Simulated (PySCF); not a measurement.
PySCF input (M06-2X/def2-TZVPD):

```python
from pyscf import gto, scf, dft

mol = gto.M(
    atom='''
    N     0.01342490   -0.00536040   -0.32055228
    O     1.05220958    0.29165239    0.17971679
    O    -1.06395637   -0.28696204    0.10076646
    ''',
    basis='def2-tzvpd',
    charge=0,
    spin=1,
    verbose=4,
)

mf = dft.UKS(mol, xc='m062x').density_fit(auxbasis='def2-universal-jkfit')
mf.grids.level = 4
mf.conv_tol = 1e-9
mf.max_cycle = 100
mf.max_memory = 1500
mf.kernel()
if not mf.converged:
    mf = mf.newton()
    mf.kernel(mf.make_rdm1())
for _ in range(2):
    mo, _, stable, _ = mf.stability(return_status=True)
    if stable:
        break
    mf.kernel(mf.make_rdm1(mo, mf.mo_occ))
mf.analyze()
```

Output:

```
PySCF version 2.14.0

[INPUT] verbose = 4
[INPUT] num. atoms = 3
[INPUT] num. electrons = 23
[INPUT] charge = 0
[INPUT] spin (= nelec alpha-beta = 2S) = 1
[INPUT] symmetry False subgroup None
[INPUT] Mole.unit = angstrom
[INPUT] Symbol           X                Y                Z      unit          X                Y                Z       unit  Magmom
[INPUT]  1 N      0.013424900000  -0.005360400000  -0.320552280000 AA    0.025369384250  -0.010129687918  -0.605756017805 Bohr   0.0
[INPUT]  2 O      1.052209580000   0.291652390000   0.179716790000 AA    1.988387931844   0.551143140675   0.339615513086 Bohr   0.0
[INPUT]  3 O     -1.063956370000  -0.286962040000   0.100766460000 AA   -2.010586147786  -0.542279663746   0.190421011942 Bohr   0.0

nuclear repulsion = 65.2067244877796
number of shells = 41
number of NR pGTOs = 162
number of NR cGTOs = 117
basis = def2-tzvpd
ecp = {}

******** <class 'pyscf.df.df_jk.DFUKS'> ********
method = DFUKS
initial guess = minao
damping factor = 0
level_shift factor = 0
DIIS = <class 'pyscf.scf.diis.CDIIS'>
diis_start_cycle = 1
diis_space = 8
diis_damp = 0
SCF conv_tol = 1e-09
SCF conv_tol_grad = None
SCF max_cycles = 100
direct_scf = False
number electrons alpha = 12  beta = 11
XC library pyscf.dft.libxc version 7.1.2
    S. Lehtola, C. Steigemann, M. J. T. Oliveira, and M. A. L. Marques,  SoftwareX 7, 1–5 (2018)
XC functionals = m062x
    Y. Zhao and D. G. Truhlar,  Theor. Chem. Acc. 120, 215 (2008)
    Y. Zhao and D. G. Truhlar,  Theor. Chem. Acc. 120, 215 (2008)
radial grids:
    Treutler-Ahlrichs [JCP 102, 346 (1995); DOI:10.1063/1.469408] (M4) radial grids

becke partition: Becke, JCP 88, 2547 (1988); DOI:10.1063/1.454033
pruning grids: <function nwchem_prune>
grids dens level: 4
symmetrized grids: False
atomic radii adjust function: <function treutler_atomic_radii_adjust>
small_rho_cutoff = 0
Set gradient conv threshold to 3.16228e-05
tot grids = 84400
******** <class 'pyscf.df.df.DF'> ********
auxbasis = def2-universal-jkfit
init E= -205.667736990254
  alpha nocc = 12  HOMO = -0.193409276997585  LUMO = -0.059723107202899
  beta  nocc = 11  HOMO = -0.404308212544867  LUMO = -0.193409276997585

WARN: HOMO -0.193409276997585 >= LUMO -0.193409276997585

cycle= 1 E= -204.908031023819  delta_E= 0.76  |g|= 0.681  |ddm|= 1.25
[...]
  beta  nocc = 11  HOMO = -0.421735491663774  LUMO = -0.108061219299266
  HOMO = -0.369483639756  LUMO = -0.108061219299  gap/eV = 7.11367
Extra cycle  E= -205.078283397844  delta_E= -2.97e-11  |g|= 3.84e-06  |ddm|= 6.61e-06
converged SCF energy = -205.078283397844  <S^2> = 0.75550468  2S+1 = 2.0054971
uhf_internal: lowest eigs of H = [0.16150694 0.21379259 0.22521756]
<class 'pyscf.df.df_jk.DFUKS'> wavefunction is stable in the internal stability analysis
**** SCF Summaries ****
Total Energy =                        -205.078283397843904
Nuclear Repulsion Energy =              65.206724487779567
One-electron Energy =                 -409.026685471439464
Two-electron Energy =                  138.741677585815978
Two-electron Coulomb Energy =          162.591105625386035
DFT Exchange-Correlation Energy =      -23.849428039570071
HOMO-LUMO gap [eV] =                     7.113666397342870
**** MO energy ****
                             alpha | beta                alpha | beta
MO #1   energy= -19.7474664112103  | -19.7404193713705  occ= 1 | 1
MO #2   energy= -19.747435888721   | -19.7403722834745  occ= 1 | 1
MO #3   energy= -15.0144793283276  | -15.005441998898   occ= 1 | 1
MO #4   energy= -1.42976991971074  | -1.40645727733985  occ= 1 | 1
MO #5   energy= -1.27154685356515  | -1.24541768892546  occ= 1 | 1
MO #6   energy= -0.790344096357167 | -0.749140930550404 occ= 1 | 1
MO #7   energy= -0.685772731363177 | -0.652426922332356 occ= 1 | 1
MO #8   energy= -0.672792163555665 | -0.641989793263063 occ= 1 | 1
MO #9   energy= -0.668236609030722 | -0.632137203598756 occ= 1 | 1
MO #10  energy= -0.479350589014651 | -0.446325446015395 occ= 1 | 1
MO #11  energy= -0.455006799608931 | -0.421735491663774 occ= 1 | 1
MO #12  energy= -0.369483639756439 | -0.108061219299266 occ= 1 | 0
MO #13  energy= -0.0417288722877274 | -0.0230428371095783 occ= 0 | 0
MO #14  energy= 0.0452542358004715 | 0.0515327568973826 occ= 0 | 0
MO #15  energy= 0.0530387296942567 | 0.0540419216381725 occ= 0 | 0
MO #16  energy= 0.0580831399194301 | 0.0591932105334121 occ= 0 | 0
MO #17  energy= 0.0633116757494586 | 0.0646511131130098 occ= 0 | 0
MO #18  energy= 0.100370990031799  | 0.100801037025657  occ= 0 | 0
MO #19  energy= 0.102821390469944  | 0.107720677281078  occ= 0 | 0
MO #20  energy= 0.104981267072834  | 0.108707505304788  occ= 0 | 0
MO #21  energy= 0.205581568339474  | 0.200274794177641  occ= 0 | 0
MO #22  energy= 0.212950957731269  | 0.210372925760219  occ= 0 | 0
MO #23  energy= 0.287209296317114  | 0.274336944373938  occ= 0 | 0
MO #24  energy= 0.299422736114716  | 0.279349988992115  occ= 0 | 0
MO #25  energy= 0.332809518383914  | 0.334425578441281  occ= 0 | 0
MO #26  energy= 0.364528961590319  | 0.360771363687815  occ= 0 | 0
MO #27  energy= 0.393404548177205  | 0.387134015553283  occ= 0 | 0
MO #28  energy= 0.403170524513675  | 0.405983554055493  occ= 0 | 0
MO #29  energy= 0.416293546592207  | 0.416892970368239  occ= 0 | 0
MO #30  energy= 0.419458694788718  | 0.418329559594859  occ= 0 | 0
MO #31  energy= 0.431969557503125  | 0.430493522391864  occ= 0 | 0
MO #32  energy= 0.453649412449811  | 0.446782100491067  occ= 0 | 0
MO #33  energy= 0.464336302861652  | 0.453604369859871  occ= 0 | 0
MO #34  energy= 0.468107321930709  | 0.461331345894223  occ= 0 | 0
MO #35  energy= 0.509963277222558  | 0.498260606471609  occ= 0 | 0
MO #36  energy= 0.510769211865234  | 0.52767795452031   occ= 0 | 0
MO #37  energy= 0.551414715953717  | 0.534156302873023  occ= 0 | 0
MO #38  energy= 0.564832182121162  | 0.551499230631774  occ= 0 | 0
MO #39  energy= 0.566449801466451  | 0.556374992987526  occ= 0 | 0
MO #40  energy= 0.57760015933286   | 0.571803672208097  occ= 0 | 0
MO #41  energy= 0.593981835579338  | 0.589753638590539  occ= 0 | 0
MO #42  energy= 0.677083940253913  | 0.678994646031299  occ= 0 | 0
MO #43  energy= 0.71525208380976   | 0.722914248117839  occ= 0 | 0
MO #44  energy= 0.870805456241478  | 0.861960483927378  occ= 0 | 0
MO #45  energy= 0.9065942193396    | 0.903403387452497  occ= 0 | 0
MO #46  energy= 0.923715453984253  | 0.926293400632786  occ= 0 | 0
MO #47  energy= 0.975085593058836  | 0.972004305455282  occ= 0 | 0
MO #48  energy= 0.975751560417208  | 0.972186640042004  occ= 0 | 0
MO #49  energy= 0.978872181992771  | 0.972605353424354  occ= 0 | 0
MO #50  energy= 1.1779847355916    | 1.18403085419963   occ= 0 | 0
MO #51  energy= 1.18536509143717   | 1.18430912454177   occ= 0 | 0
MO #52  energy= 1.24281077389466   | 1.2405502996111    occ= 0 | 0
MO #53  energy= 1.2705950512486    | 1.26352826844975   occ= 0 | 0
MO #54  energy= 1.28937085893508   | 1.29442856122156   occ= 0 | 0
MO #55  energy= 1.49887320230997   | 1.50176731075296   occ= 0 | 0
MO #56  energy= 1.58369364081699   | 1.59877713774709   occ= 0 | 0
MO #57  energy= 1.69479029175752   | 1.69858268838159   occ= 0 | 0
MO #58  energy= 1.72986319420714   | 1.736045014141     occ= 0 | 0
MO #59  energy= 1.76945682794446   | 1.77758027479219   occ= 0 | 0
MO #60  energy= 1.8640030014781    | 1.8711005495698    occ= 0 | 0
MO #61  energy= 1.92262311989372   | 1.92789539599246   occ= 0 | 0
MO #62  energy= 2.08805618189576   | 2.09907287377531   occ= 0 | 0
MO #63  energy= 2.13086904819302   | 2.1766723254666    occ= 0 | 0
MO #64  energy= 2.21874331532768   | 2.2242666298711    occ= 0 | 0
MO #65  energy= 2.22345255785067   | 2.2278673586372    occ= 0 | 0
MO #66  energy= 2.25056123595489   | 2.25307468293544   occ= 0 | 0
MO #67  energy= 2.33899281285684   | 2.34343729788546   occ= 0 | 0
MO #68  energy= 2.5123607411353    | 2.51942536235222   occ= 0 | 0
MO #69  energy= 2.58013438265426   | 2.58489352410606   occ= 0 | 0
MO #70  energy= 2.82434254794232   | 2.82973824117499   occ= 0 | 0
MO #71  energy= 2.95930101572309   | 2.9792450690423    occ= 0 | 0
MO #72  energy= 2.97539390867963   | 2.97980442021027   occ= 0 | 0
MO #73  energy= 3.07543080527629   | 3.08034882985611   occ= 0 | 0
MO #74  energy= 3.23356199799713   | 3.24259772827273   occ= 0 | 0
MO #75  energy= 3.29982997783252   | 3.30551770742042   occ= 0 | 0
MO #76  energy= 3.34438383703584   | 3.3596561216748    occ= 0 | 0
MO #77  energy= 3.72039129799094   | 3.73473588429463   occ= 0 | 0
MO #78  energy= 3.74729131331247   | 3.75577603105775   occ= 0 | 0
MO #79  energy= 3.77258923396904   | 3.78252339892386   occ= 0 | 0
MO #80  energy= 3.85469044647021   | 3.86470600021813   occ= 0 | 0
MO #81  energy= 3.97856199808133   | 3.97161526929593   occ= 0 | 0
MO #82  energy= 4.21289362509676   | 4.21892463375071   occ= 0 | 0
MO #83  energy= 4.31734495620096   | 4.32416620142848   occ= 0 | 0
MO #84  energy= 4.44677895036394   | 4.49017437859499   occ= 0 | 0
MO #85  energy= 4.50850213751573   | 4.55195745451801   occ= 0 | 0
MO #86  energy= 4.54498020761226   | 4.55975210220435   occ= 0 | 0
MO #87  energy= 4.58236254530234   | 4.59673848103968   occ= 0 | 0
MO #88  energy= 4.63557344152498   | 4.66818229596049   occ= 0 | 0
MO #89  energy= 5.00694514476287   | 5.01517738218904   occ= 0 | 0
MO #90  energy= 5.05478354109366   | 5.05943835373382   occ= 0 | 0
MO #91  energy= 5.07887499936744   | 5.08279614196252   occ= 0 | 0
MO #92  energy= 5.10552189092455   | 5.11159553108006   occ= 0 | 0
MO #93  energy= 5.11954908515527   | 5.1253810240203    occ= 0 | 0
MO #94  energy= 5.12611877631377   | 5.12759545604245   occ= 0 | 0
MO #95  energy= 5.39261626799576   | 5.39801170478871   occ= 0 | 0
MO #96  energy= 5.48914827865226   | 5.48853421212058   occ= 0 | 0
MO #97  energy= 5.54790779497229   | 5.54977478015516   occ= 0 | 0
MO #98  energy= 5.56288832077695   | 5.56840182688981   occ= 0 | 0
MO #99  energy= 6.09489271203027   | 6.11138431264464   occ= 0 | 0
MO #100 energy= 6.27471859040129   | 6.27661695639154   occ= 0 | 0
MO #101 energy= 6.32929671085586   | 6.35374022738822   occ= 0 | 0
MO #102 energy= 6.3401988287762    | 6.35936885591349   occ= 0 | 0
MO #103 energy= 6.34592449210709   | 6.36905459172557   occ= 0 | 0
MO #104 energy= 6.37302530537847   | 6.39542708744077   occ= 0 | 0
[...]
```
